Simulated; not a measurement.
Values are calculated unless marked as measured or tabulated.
Po, configuration [Hg] 6p4 (the NIST ground configuration).

Level of theory: Dirac Kohn-Sham, PBE, spin-unpolarised, spherical densities, point nucleus; open shells fill j = l - 1/2 first (a radial shooting solver on a logarithmic mesh with Libxc functionals).

Energy parts (hartree):
part                       energy
total                 -22247.8082
kinetic                26151.2196
electron-nucleus      -56520.4382
Hartree                 8528.5455
exchange-correlation    -407.1351

Orbitals (lengths in bohr, moments of r in powers of bohr; <r^-3> diverges for s and p1/2):
| orbital | occ. | eigenvalue (hartree) | <r^-3> | <r^2> | <1/r> | small-component weight |
|---|---|---|---|---|---|---|
| 1s1/2 | 2 | -3421.867 | - | 0.0003352 | 105.4 | 1.03e-01 |
| 2s1/2 | 2 | -616.9719 | - | 0.005014 | 26.16 | 2.40e-02 |
| 2p1/2 | 2 | -592.9386 | - | 0.003516 | 26.08 | 2.40e-02 |
| 2p3/2 | 4 | -502.6443 | 25470 | 0.004695 | 20.52 | 2.10e-02 |
| 3s1/2 | 2 | -149.6951 | - | 0.03246 | 9.581 | 8.09e-03 |
| 3p1/2 | 2 | -138.8480 | - | 0.02944 | 9.484 | 8.04e-03 |
| 3p3/2 | 4 | -118.5605 | 6076 | 0.03573 | 8.026 | 7.15e-03 |
| 3d3/2 | 4 | -100.8956 | 1070 | 0.02715 | 7.927 | 7.04e-03 |
| 3d5/2 | 6 | -96.61320 | 863.6 | 0.02885 | 7.608 | 6.80e-03 |
| 4s1/2 | 2 | -34.79286 | - | 0.1545 | 4.077 | 2.82e-03 |
| 4p1/2 | 2 | -30.05840 | - | 0.1562 | 3.965 | 2.72e-03 |
| 4p3/2 | 4 | -25.02548 | 1516 | 0.1866 | 3.462 | 2.38e-03 |
| 4d3/2 | 4 | -17.35341 | 244.0 | 0.1921 | 3.269 | 2.17e-03 |
| 4d5/2 | 6 | -16.41466 | 192.2 | 0.2024 | 3.157 | 2.09e-03 |
| 4f5/2 | 6 | -6.43772 | 43.52 | 0.2162 | 2.836 | 1.73e-03 |
| 5s1/2 | 2 | -6.27251 | - | 0.7348 | 1.719 | 7.89e-04 |
| 4f7/2 | 8 | -6.21808 | 41.14 | 0.2223 | 2.793 | 1.70e-03 |
| 5p1/2 | 2 | -4.60773 | - | 0.8320 | 1.599 | 7.01e-04 |
| 5p3/2 | 4 | -3.61077 | 296.5 | 1.011 | 1.414 | 5.91e-04 |
| 5d3/2 | 4 | -1.27068 | 33.63 | 1.535 | 1.143 | 4.01e-04 |
| 5d5/2 | 6 | -1.14447 | 25.84 | 1.647 | 1.100 | 3.76e-04 |
| 6s1/2 | 2 | -0.60442 | - | 4.827 | 0.6271 | 1.31e-04 |
| 6p1/2 | 2 | -0.26163 | - | 7.561 | 0.5021 | 8.28e-05 |
| 6p3/2 | 2 | -0.17452 | 23.85 | 10.33 | 0.4268 | 5.97e-05 |

The highest occupied level is 6p3/2 at -4.749 eV. The density falls to 0.001 e/bohr^3 at r = 4.70 bohr.

Run on one thread of a shared host, so times are rough (Arm Neoverse V2): 0.18 s of CPU time, 0.18 s wall, 14 iterations on 2728 mesh points.
